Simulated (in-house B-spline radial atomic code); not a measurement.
# Rf III (Rf2+): [Xe] 4f14 5d10 5f14 6s2 (6p1/2)2 (6p3/2)3 6d1 7s2 (with a hole in an inner shell)

All numbers are computed (Dirac-Hartree-Fock, average of the jj configuration; Fermi nucleus of rms radius 5.95324 fm) with a radial B-spline atomic code at the basis-set limit, not measured.

Z_r = [3n² - l(l+1)]/(2<r>); Z_e = n√(-2ε); the last column is Slater's effective charge. Values are occupation-weighted means over j. An effective charge above Z reflects the relativistic contraction of the inner shells.

```
shell  electrons   ε (eV)  <r> (bohr)     Z_r     Z_e  Slater
   1s          2  -158090     0.01124  133.40  107.79  103.70
   2s          2   -31249     0.04624  129.76   95.85   99.85
   2p          6   -25458     0.04466  111.95   86.51   99.85
   3s          2  -8300.8      0.1213  111.28   74.10   92.75
   3p          6  -6692.3      0.1273   98.20   66.53   92.75
   3d         10  -5223.3      0.1188   88.37   58.78   82.85
   4s          2  -2329.6      0.2612   91.90   52.34   76.25
   4p          6  -1791.8      0.2837   81.07   45.90   76.25
   4d         10    -1243      0.2963   70.88   38.23   64.85
   4f         14  -751.11      0.2849   63.18   29.72   53.45
   5s          2  -587.37      0.5299   70.77   32.85   46.35
   5p          6  -408.76      0.5979   61.05   27.41   46.35
   5d         10  -216.65      0.6933   49.76   19.95   32.85
   6s          2  -111.42       1.146   47.13   17.17   14.70
   6p          5  -66.132       1.402   37.79   13.23   14.70
   5f         14  -49.025      0.9223   34.15    9.49   21.45
   6d          1  -23.689       2.176   23.44    7.92    5.00
   7s          2  -22.989       2.879   25.53    9.10    4.85
```

The least bound orbital is 7s1/2 at -22.99 eV, and it is also the most diffuse (<r> = 2.879 bohr). The part-filled 6p shell lies below the filled 7s shell in orbital energy.

For the 1s electron the small component carries 17.1 % of the norm, the zero-frequency Breit interaction raises the level by 793.9 eV, self-energy by 590.1 eV, and vacuum polarisation lowers it by 179.7 eV.

Time and hardware: the calculation behind this took 2.1 s of wall time on one thread (processor not recorded).
